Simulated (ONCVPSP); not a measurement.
Hardness and transferability of assorted potentials

Generated with ld1.x 7.5 (TM, RRKJ, ultrasoft, PAW), atompaw 4.2 or ONCVPSP 4.0.1. The cutoff is in Ry: for ld1.x and atompaw files where the sum of valence levels is converged to 10 mRy in a Bessel basis, for ONCV files where the hardest occupied wave has 1 mHa per electron of residual kinetic energy. The error is the largest all-electron minus pseudo excitation energy over each file’s own test configurations (ionisations up to +4, promotions, holes and added fractions of an electron), all of which were solved. The labels leave out finer settings (local radius, basis sizes, second energies), which also bear on the numbers. Spin-polarised tests are not counted. The rows are a selection from randomly drawn settings: files with unsolved tests, undetermined cutoffs or missed reference levels are left out.

```tsv
element	potential	cutoff (Ry)	largest error (meV)	bound ghosts
Mg	ONCV, PBE, fully relativistic, rc 1.45/1.15 (sp), local smoothed, core correction yes, reference 2s2 2p6 3s2, qcut 10.2/14.4, projectors 2/2	146	+170	none
Ar	ONCV, PBE, scalar-relativistic, rc 1.30/1.20/1.40 (spd), local smoothed, core correction yes, reference 3s2 3p6, qcut 4.5/7.3/7.1, projectors 1/1/2	96	+143	none
Ca	ONCV, LDA (Perdew-Wang 92), scalar-relativistic, rc 1.95/2.00/1.70 (spd), local d, core correction yes, reference 3s2 3p6, qcut 4.9/6.8/6.6, projectors 2/3/0	29	-185	none
Sr	ONCV, PBEsol, scalar-relativistic, rc 1.85/2.05/1.70 (spd), local d, core correction yes, reference 4s2 4p6 5s0.5, qcut 8.3/7/5.3, projectors 2/1/0	38	+1.9	none
Er	ONCV, LDA (Perdew-Zunger), scalar-relativistic, rc 2.30/1.75/2.65 (spd), local smoothed, core correction yes, reference 5s2 5p6 5d2 6s1, qcut 4.5/9.8/6.1, projectors 3/2/3	54	-9.0	none
Np	ONCV, PBEsol, scalar-relativistic, rc 2.30/1.80/1.50/1.85 (spdf), local smoothed, core correction yes, reference 5d10 5f4 6s2 6p6 6d1 7s1, qcut 5.4/4.4/11.2/10.2, projectors 2/2/2/2	89	+59	none
```

Q: Fill in the row for Bi: ONCV, PBE, scalar-relativistic, rc 1.55/1.55/1.50 (spd), local smoothed, core correction yes, reference 5s2 5p6 5d10 6s1 6p4, qcut 7.5/10.7/12.5, projectors 2/2/2.

A: cutoff 68 Ry, largest error -26 meV, bound ghosts: none.

Q: Fill in the row for Os: ONCV, LDA (Perdew-Zunger), fully relativistic, rc 1.60/1.90/1.55 (spd), local smoothed, core correction yes, reference 5s2 5p6 5d6 6s2, qcut 8.9/8.1/6.1, projectors 2/2/2.

A: cutoff 52 Ry, largest error -6.8 meV, bound ghosts: none.

Q: Fill in the row for U: ONCV, PBE, scalar-relativistic, rc 2.70/3.40/3.10/1.60 (spdf), local smoothed, core correction no, reference 5f3 6s2 6p6 6d1 7s1.75 7p0.25, qcut 4.3/4/3.2/10.5, projectors 3/2/2/2.

A: cutoff 82 Ry, largest error -9.1 meV, bound ghosts: none.

Timing: 9 timed runs behind this needed 2.2 to 9.2 s of wall time each (median 6 s), on one thread of AMD EPYC 7R43 (where recorded). Launch command of the longest: `oncvpspr.x < Os.dat > Os.out`. Some machines were shared with other jobs.
